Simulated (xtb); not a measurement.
xtb input (GFN2-xTB):

```bash
xtb mol.xyz --gfn 2 --sp --chrg 1 --uhf 0
```
mol.xyz:
```
5

B     -0.44724455    -0.28636608    -0.00923823
O     -0.62355583     1.04373518     0.11723837
O      0.69042876    -1.00091713    -0.11585705
H      0.17630645     1.59392170     0.13719066
H      1.52493286    -0.50463571    -0.10205006
```

Output:

```
           -------------------------------------------------
          |                Calculation Setup                |
           -------------------------------------------------

           -------------------------------------------------
          |                 G F N 2 - x T B                 |
           -------------------------------------------------

        Reference                      10.1021/acs.jctc.8b01176
      * Hamiltonian:
        H0-scaling (s, p, d)           1.850000    2.230000    2.230000
        zeta-weighting                 0.500000
      * Dispersion:
        s8                             2.700000
        a1                             0.520000
        a2                             5.000000
        s9                             5.000000
      * Repulsion:
        kExp                           1.500000    1.000000
        rExp                           1.000000
      * Coulomb:
        alpha                          2.000000
        third order                    shell-resolved
        anisotropic                    true
        a3                             3.000000
        a5                             4.000000
        cn-shift                       1.200000
        cn-exp                         4.000000
        max-rad                        5.000000

          ...................................................
          :                      SETUP                      :
          :.................................................:
          :  # basis functions                  14          :
          :  # atomic orbitals                  14          :
          :  # shells                            8          :
          :  # electrons                        16          :
          :  max. iterations                   250          :
          :  Hamiltonian                  GFN2-xTB          :
          :  restarted?                      false          :
          :  GBSA solvation                  false          :
          :  PC potential                    false          :
          :  electronic temp.          300.0000000     K    :
          :  accuracy                    1.0000000          :
          :  -> integral cutoff          0.2500000E+02      :
          :  -> integral neglect         0.1000000E-07      :
          :  -> SCF convergence          0.1000000E-05 Eh   :
          :  -> wf. convergence          0.1000000E-03 e    :
          :  Broyden damping             0.4000000          :
          :  net charge                          1          :
          :  unpaired electrons                  0          :
          ...................................................

 iter      E             dE          RMSdq      gap      omega  full diag
   1     -9.9343725 -0.993437E+01  0.971E+00    4.58       0.0  T
   2     -9.9620346 -0.276621E-01  0.564E+00    3.70       1.0  T
   3     -9.9684641 -0.642951E-02  0.107E+00    3.82       1.0  T
   4     -9.9697356 -0.127155E-02  0.584E-01    3.58       1.0  T
   5     -9.9686753  0.106037E-02  0.438E-01    3.92       1.0  T
   6     -9.9699153 -0.124007E-02  0.110E-01    3.65       1.0  T
   7     -9.9699779 -0.625484E-04  0.580E-02    3.73       1.0  T
   8     -9.9700044 -0.264751E-04  0.946E-03    3.71       4.7  T
   9     -9.9700049 -0.496689E-06  0.174E-03    3.70      25.7  T
  10     -9.9700049 -0.216082E-07  0.462E-04    3.70      96.8  T
  11     -9.9700049 -0.159508E-08  0.206E-05    3.70    2169.6  T

   *** convergence criteria satisfied after 11 iterations ***

         #    Occupation            Energy/Eh            Energy/eV
      -------------------------------------------------------------
         1        2.0000           -1.0001361             -27.2151
         2        2.0000           -0.9916191             -26.9833
         3        2.0000           -0.9037799             -24.5931
         4        2.0000           -0.8919942             -24.2724
         5        2.0000           -0.8445210             -22.9806
         6        2.0000           -0.8332780             -22.6746
         7        2.0000           -0.7759500             -21.1147
         8        2.0000           -0.7671770             -20.8759 (HOMO)
         9                         -0.6310308             -17.1712 (LUMO)
        10                         -0.5048619             -13.7380
        11                         -0.1657098              -4.5092
        12                         -0.1608668              -4.3774
        13                         -0.0013437              -0.0366
        14                          0.2628833               7.1534
      -------------------------------------------------------------
                  HL-Gap            0.1361462 Eh            3.7047 eV
             Fermi-level           -0.6991039 Eh          -19.0236 eV

 SCC (total)                   0 d,  0 h,  0 min,  0.002 sec
 SCC setup                      ...        0 min,  0.000 sec (  4.433%)
 Dispersion                     ...        0 min,  0.000 sec (  1.836%)
 classical contributions        ...        0 min,  0.000 sec (  1.029%)
 integral evaluation            ...        0 min,  0.000 sec ( 10.317%)
 iterations                     ...        0 min,  0.001 sec ( 58.812%)
 molecular gradient             ...        0 min,  0.000 sec ( 18.141%)
 printout                       ...        0 min,  0.000 sec (  5.094%)

         :::::::::::::::::::::::::::::::::::::::::::::::::::::
         ::                     SUMMARY                     ::
         :::::::::::::::::::::::::::::::::::::::::::::::::::::
         :: total energy              -9.910338537424 Eh    ::
         :: gradient norm              0.155208952578 Eh/a0 ::
         :: HOMO-LUMO gap              3.704725640293 eV    ::
         ::.................................................::
         :: SCC energy                -9.970004862649 Eh    ::
         :: -> isotropic ES            0.193273385221 Eh    ::
         :: -> anisotropic ES         -0.002345592722 Eh    ::
         :: -> anisotropic XC         -0.003842142129 Eh    ::
         :: -> dispersion             -0.000913475500 Eh    ::
         :: repulsion energy           0.059666325225 Eh    ::
         :: add. restraining           0.000000000000 Eh    ::
         :: total charge               1.000000000000 e     ::
         :::::::::::::::::::::::::::::::::::::::::::::::::::::

           -------------------------------------------------
          |                Property Printout                |
           -------------------------------------------------

    * Orbital Energies and Occupations

         #    Occupation            Energy/Eh            Energy/eV
      -------------------------------------------------------------
         1        2.0000           -1.0001361             -27.2151
         2        2.0000           -0.9916191             -26.9833
         3        2.0000           -0.9037799             -24.5931
         4        2.0000           -0.8919942             -24.2724
         5        2.0000           -0.8445210             -22.9806
         6        2.0000           -0.8332780             -22.6746
         7        2.0000           -0.7759500             -21.1147
         8        2.0000           -0.7671770             -20.8759 (HOMO)
         9                         -0.6310308             -17.1712 (LUMO)
        10                         -0.5048619             -13.7380
        11                         -0.1657098              -4.5092
        12                         -0.1608668              -4.3774
        13                         -0.0013437              -0.0366
        14                          0.2628833               7.1534
      -------------------------------------------------------------
Note: The following floating-point exceptions are signalling: IEEE_DENORMAL
normal termination of xtb
                  HL-Gap            0.1361462 Eh            3.7047 eV
             Fermi-level           -0.6991039 Eh          -19.0236 eV

     #   Z          covCN         q      C6AA      α(0)
     1   5 B        1.576     0.635    28.933    11.336
     2   8 O        1.592    -0.266    18.458     5.798
     3   8 O        1.592    -0.266    18.458     5.798
     4   1 H        0.804     0.448     0.405     1.000
     5   1 H        0.804     0.448     0.405     1.000

 Mol. C6AA /au·bohr⁶  :        225.345551
 Mol. C8AA /au·bohr⁸  :       5733.113120
 Mol. α(0) /au        :         24.931146

Wiberg/Mayer (AO) data.
largest (>0.10) Wiberg bond orders for each atom

 ---------------------------------------------------------------------------
     #   Z sym  total        # sym  WBO       # sym  WBO       # sym  WBO
 ---------------------------------------------------------------------------
     1   5 B    3.181 --     3 O    1.544     2 O    1.544
     2   8 O    2.418 --     1 B    1.544     4 H    0.750     3 O    0.122
     3   8 O    2.418 --     1 B    1.544     5 H    0.750     2 O    0.122
     4   1 H    0.799 --     2 O    0.750
     5   1 H    0.799 --     3 O    0.750
 ---------------------------------------------------------------------------

Topologies differ in total number of bonds
Writing topology from bond orders to xtbtopo.mol

molecular dipole:
                 x           y           z       tot (Debye)
 q only:        0.870       0.557       0.018
   full:        0.523       0.335       0.011       1.578
molecular quadrupole (traceless):
                xx          xy          yy          xz          yz          zz
 q only:        2.056       1.174       0.962      -0.083       0.318      -3.018
  q+dip:        3.282       3.295       0.239       0.044       0.218      -3.521
   full:        3.485       4.197      -0.382       0.134       0.090      -3.103

           -------------------------------------------------
          | TOTAL ENERGY               -9.910338537424 Eh   |
          | GRADIENT NORM               0.155208952578 Eh/α |
          | HOMO-LUMO GAP               3.704725640293 eV   |
           -------------------------------------------------

------------------------------------------------------------------------
------------------------------------------------------------------------
 total:
 SCF:
```

This state (charge 1, singlet) is run at the relaxed geometry of the species with charge 0 and multiplicity 2.
